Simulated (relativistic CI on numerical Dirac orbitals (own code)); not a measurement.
Po III: what numerical and physical settings do to a radial Dirac CI calculation

Reference input:

```
atom Po  Z=84  charge=2  electrons=82
nucleus A=209  rms_radius_fm=5.5628
hamiltonian dirac-coulomb  breit=on  qed=on  c_scale=1
orbitals kli  potential=per-configuration
slater_scale 1
correlation none
mixing on
grid step=0.0125 r_max=86.5
scf mixing=0.4 start=green max_iterations=150 tolerance=2e-08 node_fill=0.05
configurations
  [Xe] 4f14 5d10 6s2 6p2
  [Xe] 4f14 5d10 6s 6p3
end
```

Computed lowest total energy -22184.43080 Ha, first excitation 18768.2 cm⁻¹, 24 SCF steps. Runs with settings changed; * marks those that are bad on purpose:

| Changed | Outcome | Lowest level | ΔE (Ha) | First excitation (cm⁻¹) | SCF steps | Message |
| --- | --- | --- | --- | --- | --- | --- |
| SCF mixing 0.2, QED terms off | converged | 6s2 6p2 3P_0 | -18.7 | 18759.3 | 28 |  |
| node fill of the KLI weights 0.2 | converged | 6s2 6p2 3P_0 | -0.00547 | 19287.5 | 24 |  |
| iteration limit 4 * | not converged |  |  |  | 4 | SCF of 1s2 2s2 2p6 3s2 3p6 3d10 4s2 4p6 4d10 4f14 5s2 5p6 5d10 6s2 6p2 did not converge |
| configuration list: no such shell * | refused |  |  |  | 0 | configuration [Xe] 4f14 5d10 6s 2d3: l must be smaller than n |

With so few configurations and no correlation, terms lie too far apart (by 10 to 50 % near neutrality), their order can be wrong, and levels of other configurations are missing.
